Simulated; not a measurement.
Gas-phase electronic energies from the program, PBE0-D4/def2-TZVP geometries. CCSD(T)/CBS is the MP2 limit (def2-TZVPP, def2-QZVPP) plus CCSD(T) − MP2 in def2-TZVPP, frozen cores. DFT in def2-TZVPP. B3LYP here is the variant with VWN-RPA as its local correlation; programs differ in this. For Br outer-core shells are correlated without core-valence functions, which leaves a few kJ/mol of doubt a bond. Scalar relativity is left out up to krypton. One conformer a species, not always the lowest.

Consider the redistribution: `[ZnH][O][SiH2]Br` + `BCC=O` → `O=C[CH2][ZnH]` + `BO[SiH2]Br`.

```
             level  ΔE (kJ/mol)  difference from CCSD(T)/CBS
            PBE-D4        -46.0                         -9.7
         r2SCAN-D4        -39.5                         -3.2
           PBE0-D4        -43.5                         -7.2
          B3LYP-D4        -46.0                         -9.7
           ωB97X-V        -37.5                         -1.2
           ωB97M-V        -41.6                         -5.3
            B2PLYP        -43.8                         -7.5
               PBE        -46.8                        -10.5
              PBE0        -44.1                         -7.8
             B3LYP        -47.3                        -11.0
     HF/def2-TZVPP        -33.7                          2.6
SCS-MP2/def2-TZVPP        -39.6                         -3.3
   CCSD/def2-TZVPP        -38.4                         -2.1
     HF/def2-QZVPP        -31.5                          4.8
      HF/CBS(def2)        -31.2                          5.1
     MP2/CBS(def2)        -38.7                         -2.4
       CCSD(T)/CBS        -36.3                            0
```

Largest T1 diagnostic among the species: 0.016.

In def2-TZVPP, CCSD(T) changes the Hartree–Fock value by −6.6 kJ/mol (the triples alone add −1.9 kJ/mol) and MP2 changes it by −9.1 kJ/mol.

CCSD(T)/CBS has its own doubt, a few kJ/mol and more with outer-core shells, so smaller differences from it don't rank the levels.

Wall-clock times of runs on species here (7 to 9 atoms): PBE-D4/def2-TZVPP single point (4 runs), 1.1 to 2.3 s each; B3LYP-D4/def2-TZVPP single point (4 runs), 1.7 to 5.5 s each; wB97X-V/def2-TZVPP single point (4 runs), 2.6 to 9 s each; wB97M-V/def2-TZVPP single point (4 runs), 3.7 to 13 s each; PBE0-D4/def2-TZVP relaxation (4 runs), 11 to 90 s each; PBE0-D4/def2-TZVP vibrational analysis (3 runs), 84 s to 2.1 min each. They ran on 2 to 4 threads of various AMD EPYC and Arm Neoverse processors. The hosts were shared, so the times are rough. The program was a development build.
